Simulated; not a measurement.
Reactions of `[CH3][Zn][Te][GeH2][F]`.

Gas-phase electronic energies from the program, PBE0-D4/def2-TZVP geometries. CBS: MP2 limit from def2 TZ/QZ plus the TZ coupled-cluster correction, frozen cores. This one scheme is used for every species. DFT in def2-TZVPP. B3LYP here is the variant with VWN-RPA as its local correlation; programs differ in this. Elements past krypton have def2 core potentials. For Br, Ge, Te outer-core shells are correlated without core-valence functions, which leaves a few kJ/mol of doubt a bond. Scalar relativity is left out up to krypton. Each species was taken in one conformer, which may not be the lowest.

| reaction | CCSD(T)/CBS(def2) (kJ/mol) |
| --- | --- |
| `[CH3][Zn][Te][GeH2][F]` + `C[SiH](N)Cl` → `N[SiH](Cl)[GeH2][F]` + `[CH3][Zn][Te]C` | ? |
| `[CH3][Zn][Te][GeH2][F]` + `CO[SiH3]` → `[F][GeH2][O][SiH3]` + `[CH3][Zn][Te]C` | -19 |
| `[CH3][Zn][Te][GeH2][F]` + NH₃ → `[NH2][GeH2][F]` + `[CH3][Zn][TeH]` | 67 |
| `[CH3][Zn][Te][GeH2][F]` + H₂S → `[F][GeH2][SH]` + `[CH3][Zn][TeH]` | 38 |
| `[CH3][Zn][Te][GeH2][F]` + `CBr` → `[F][GeH2][Br]` + `[CH3][Zn][Te]C` | ? |
| `[CH3][Zn][Te][GeH2][F]` + `CC(C)Cl` → `C[CH](Cl)[GeH2][F]` + `[CH3][Zn][Te]C` | 116 |

**Question.** Fill in the missing values. (Best estimate.)

**Answer.** Computed: `[CH3][Zn][Te][GeH2][F]` + `C[SiH](N)Cl` → `N[SiH](Cl)[GeH2][F]` + `[CH3][Zn][Te]C`: +139.0 kJ/mol; `[CH3][Zn][Te][GeH2][F]` + `CBr` → `[F][GeH2][Br]` + `[CH3][Zn][Te]C`: -4.9 kJ/mol.

Largest T1 diagnostic: 0.013, for `[CH3][Zn][TeH]`.

Wall times of runs on species here (3 to 11 atoms): PBE0-D4/def2-TZVPP single point (15 runs), 0.25 to 6.5 s each on 2 to 4 threads, plus one NVIDIA H100 GPU for one of the runs; PBE0-D4/def2-TZVP vibrational analysis (13 runs), 2.9 s to 3.4 min each on 2 to 4 threads, plus one NVIDIA H100 GPU for 2 of the runs. They ran on various AMD EPYC, Arm Neoverse and Intel Xeon processors (where recorded). Some hosts and some GPUs were shared with other jobs. The program was a development build.
